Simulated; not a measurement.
The numbers below are computed, except where a source is named.
Radius at which the density falls to 0.001 e/bohr^3 (bohr) across the periodic table, neutral atoms in their NIST ground configurations, period by period with the f blocks last; some elements are not shown. Code: a radial shooting solver on a logarithmic mesh with Libxc functionals. Model: Dirac Kohn-Sham, PBE, spin-unpolarised, spherical densities, finite nucleus; open shells fill j = l - 1/2 first; Fermi nuclear charge, rms radius of each element as measured or else 0.836 A^(1/3) + 0.57 fm.

He 2.56
Li 4.16  Be 4.12  B 3.90  C 3.68  N 3.47  O 3.29  F 3.13  Ne 2.98
Mg 4.52  Al 4.54  Si 4.44  P 4.27  S 4.08  Cl 3.91  Ar 3.75
K 4.39  Ca 5.08  Sc 4.97  Ti 4.84  V 4.73  Cr 4.49  Mn 4.54  Fe 4.46  Co 4.38  Ni 4.31  Cu 4.10  Zn 4.19  Ga 4.40  Ge 4.45  As 4.39  Se 4.28  Br 4.16  Kr 4.04
Rb 4.51  Sr 5.26  Zr 5.08  Nb 4.82  Mo 4.71  Tc 4.75  Ru 4.50  Rh 4.41  Pd 4.08  Ag 4.26  Cd 4.38  In 4.62  Sn 4.69  Sb 4.68  Te 4.61  I 4.52  Xe 4.41
Cs 4.72  Ba 5.52  Lu 5.06  Hf 4.98  Ta 4.89  W 4.79  Re 4.70  Os 4.61  Ir 4.53  Pt 4.36  Au 4.28  Hg 4.31  Tl 4.52  Pb 4.62  Bi 4.70  Po 4.70  At 4.65  Rn 4.58
Fr 4.91  Ra 5.52  Lr 5.21  Rf 4.96  Db 4.88  Sg 4.79  Bh 4.71  Hs 4.63
La 5.48  Ce 5.44  Pr 5.40  Nd 5.36  Pm 5.32  Sm 5.29  Eu 5.25  Gd 5.24  Tb 5.19  Dy 5.16  Ho 5.13  Er 5.10  Tm 5.08  Yb 5.05
Ac 5.54  Th 5.46  Pa 5.42  U 5.37  Np 5.32  Pu 5.24  Am 5.20  Cm 5.21  Bk 5.12  Cf 5.09  Es 5.05  Fm 5.02  Md 4.99  No 4.96

Timing: 105 timed runs behind this took 0.03 to 3.9 s of wall time each (median 0.15 s), on one thread (processor not recorded).
